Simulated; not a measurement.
`[SiH3]N[CH2][GeH3]` + `[GeH3][TeH]` → `[GeH3][Te][GeH3]` + `CN[SiH3]` at 400 K and 1 bar (ligand exchange at a Ge–C bond).

Program: an electronic-structure code. Geometries: PBE0-D4/def2-TZVP. ΔE: electronic, gas phase. CBS: MP2 limit from def2 TZ/QZ plus the TZ coupled-cluster correction, frozen cores. Elements past krypton have def2 core potentials. For Ge, Te outer-core shells are correlated without core-valence functions, which leaves a few kJ/mol of doubt a bond. Scalar relativity is left out up to krypton. Each species was taken in one conformer, which may not be the lowest.

```tsv
species	CCSD(T)/CBS energy (Eh)	H − E (kJ/mol)	S (J/(mol·K))
`[SiH3]N[CH2][GeH3]`	-2463.35379	279.1	408.7
`[GeH3][TeH]`	-2346.24724	101.5	333.5
`[GeH3][Te][GeH3]`	-4423.58669	158.2	419.5
`CN[SiH3]`	-386.04948	233.7	327.3
```

H − E and S are ideal-gas, rigid-rotor, harmonic terms from PBE0-D4/def2-TZVP, for one conformer and one mirror image of each species. 1 Eh = 2625.50 kJ/mol, R = 8.31446 J/(mol·K).

Question: By hand: ΔE, ΔH, ΔS and ΔG.

Answer: ΔE = (-4423.58669) + (-386.04948) − (-2463.35379) − (-2346.24724) = -0.03514 Eh = -92.3 kJ/mol. Δ(H − E) = 158.2 + 233.7 − 279.1 − 101.5 = 11.3, so ΔH = -81.0 kJ/mol. ΔS = 419.5 + 327.3 − 408.7 − 333.5 = 4.6 J/(mol·K). ΔG = -81.0 − 400 × (4.6)/1000 = -82.8 kJ/mol.

Question: By hand: the equilibrium constant, and the temperature at which ΔG would vanish if ΔH and ΔS stayed fixed.

Answer: log₁₀ K = −ΔG/(RT ln 10) = 10.8. ΔH and −TΔS have one sign here, so there is no such temperature. One of them is within its doubt of zero, so this could turn.

The number of gas molecules stays the same, so ΔS is small and ΔH decides. A doubt of 5 kJ/mol in ΔE shifts log₁₀ K by 0.7 here. Other conformers and mirror images would add mixing entropy, several J/(mol·K) or more a flexible species. Modes under 60 cm⁻¹, often nearly free rotors, make the harmonic entropy too high. These are equilibria of isolated gas molecules and say nothing of rates. Largest T1 diagnostic: 0.011 (customary marks: 0.02 for closed shells, 0.045 for open ones).

Wall times of runs on species here (6 to 13 atoms): PBE0-D4/def2-TZVP relaxation (4 runs), 14 to 52 s each; PBE0-D4/def2-TZVP vibrational analysis (4 runs), 58 s to 2.8 min each. They ran on 2 to 4 threads of Arm Neoverse V1 (where recorded). Some hosts were shared with other jobs. The program was a development build.
